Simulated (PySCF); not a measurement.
Isomerisation enthalpies of C7H14

**The experiment to reproduce.**

From CRC Handbook of Chemistry and Physics, for the gas at 298.15 K: enthalpy of formation of `CC1CCCCC1` (methylcyclohexane) -154.7 kJ/mol; enthalpy of formation of `CCC1CCCC1` (ethylcyclopentane) -126.9 kJ/mol; enthalpy of formation of `C1CCCCCC1` (cycloheptane) -118.1 kJ/mol; enthalpy of formation of `CC(C)=CC(C)C` (2,4-dimethyl-2-pentene) -88.7 kJ/mol; enthalpy of formation of `C=C(C)CC(C)C` (2,4-dimethyl-1-pentene) -83.8 kJ/mol; enthalpy of formation of `C=CCC(C)(C)C` (4,4-dimethyl-1-pentene) -81.6 kJ/mol; enthalpy of formation of `C=C(CC)C(C)C` (2-ethyl-3-methylbut-1-ene) -79.5 kJ/mol; enthalpy of formation of `C=CCCCCC` (1-heptene) -62.3 kJ/mol.

How close the calculation comes is told at the end.

Differences of these values give the isomerisation enthalpies. Geometries: PBE0-D3(BJ)/def2-SVP; runs in PySCF, gas phase, with a dispersion term only where the level names one. Total electronic energies (Eh):

```tsv
SMILES	PBE0-D3(BJ)/def2-SVP
CC1CCCCC1	-274.67909
CCC1CCCC1	-274.66674
C1CCCCCC1	-274.66750
CC(C)=CC(C)C	-274.64253
C=C(C)CC(C)C	-274.64055
C=CCC(C)(C)C	-274.63598
C=C(CC)C(C)C	-274.63641
C=CCCCCC	-274.63271
```

Zero-point and thermal terms are left out, so the computed numbers are electronic energies.

## Comparison

Relative to `CC1CCCCC1`, the lowest by measurement, in kJ/mol (measured: enthalpies at 298.15 K; computed: electronic energies):

| SMILES | measured | PBE0-D3(BJ)/def2-SVP |
| --- | --- | --- |
| CC1CCCCC1 | 0.0 | 0.0 |
| CCC1CCCC1 | 27.8 | 32.4 |
| C1CCCCCC1 | 36.6 | 30.4 |
| CC(C)=CC(C)C | 66.0 | 96.0 |
| C=C(C)CC(C)C | 70.9 | 101.2 |
| C=CCC(C)(C)C | 73.1 | 113.2 |
| C=C(CC)C(C)C | 75.2 | 112.1 |
| C=CCCCCC | 92.4 | 121.8 |

Measured values: -154.7 kJ/mol (298.15 K; CRC Handbook of Chemistry and Physics) for the first row; the others come from the same table. Mean unsigned miss over the other isomers: PBE0-D3(BJ)/def2-SVP 25.4 kJ/mol. One conformer stands for `CC1CCCCC1`, `CCC1CCCC1`, `C1CCCCCC1`, `CC(C)=CC(C)C`, `C=C(C)CC(C)C`, `C=CCC(C)(C)C`, `C=C(CC)C(C)C` and `C=CCCCCC`, not necessarily the lowest, while the measurement averages over conformers. Where a level misses, the cause wasn't examined.

The values belong to the conformer `[CH2:1]=[C:2]([CH2:3][CH3:4])[CH:5]([CH3:6])[CH3:7]`: C1–C2–C3–C4 1°, C1–C2–C5–C6 57°.

Timing: 8 timed runs behind this (PBE0-D3(BJ)/def2-SVP geometry optimisation; inputs of 21 atoms) took 45 to 96 s of wall time each (median 57 s), on one thread of various AMD EPYC, Arm Neoverse and Intel Xeon processors (where recorded). Some hosts were shared, so the times are rough.
